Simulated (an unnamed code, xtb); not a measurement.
Final energies of ethylmethylamine (drawn as CCNC), multiplicity 1 in kcal/mol relative to the start "torsions set: C1-C2-N3-C4 = 180 deg, C2-N3-C4-H11 = 90 deg", each level at its own relaxed geometry (xtb for GFN2-xTB, else the unnamed code in def2-TZVP; the unnamed code runs restricted). A few starts can't show that the lowest structure is among them.

The structure taken as zero, at PBE0-D3(BJ)/def2-TZVP:

```xyz
13

C     -1.8437    -0.0132     0.2565
C     -0.4620    -0.4013    -0.2236
N      0.5196     0.5964     0.1444
C      1.8653     0.2372    -0.2392
H     -2.1311     0.9593    -0.1481
H     -2.5861    -0.7524    -0.0510
H     -1.8759     0.0529     1.3484
H     -0.2023    -1.4056     0.1594
H     -0.4599    -0.4833    -1.3166
H      0.4772     0.7558     1.1437
H      1.9374     0.2059    -1.3302
H      2.1934    -0.7454     0.1411
H      2.5681     0.9937     0.1153
```
Charge 0, spin multiplicity 1.

| start | ends at PBE0-D3(BJ) as | GFN2-xTB | PBE0-D3(BJ) |
|---|---|---|---|
| torsions set: C1-C2-N3-C4 = 180 deg, C2-N3-C4-H11 = 90 deg | same bonds (C1) | 0.0 | 0.0 |
| torsions set: C1-C2-N3-C4 = 60 deg, C2-N3-C4-H11 = 60 deg | same bonds (C1); against the zero: another conformation, C–C–N–C torsions 64° against 177° | -0.1 | 1.2 |
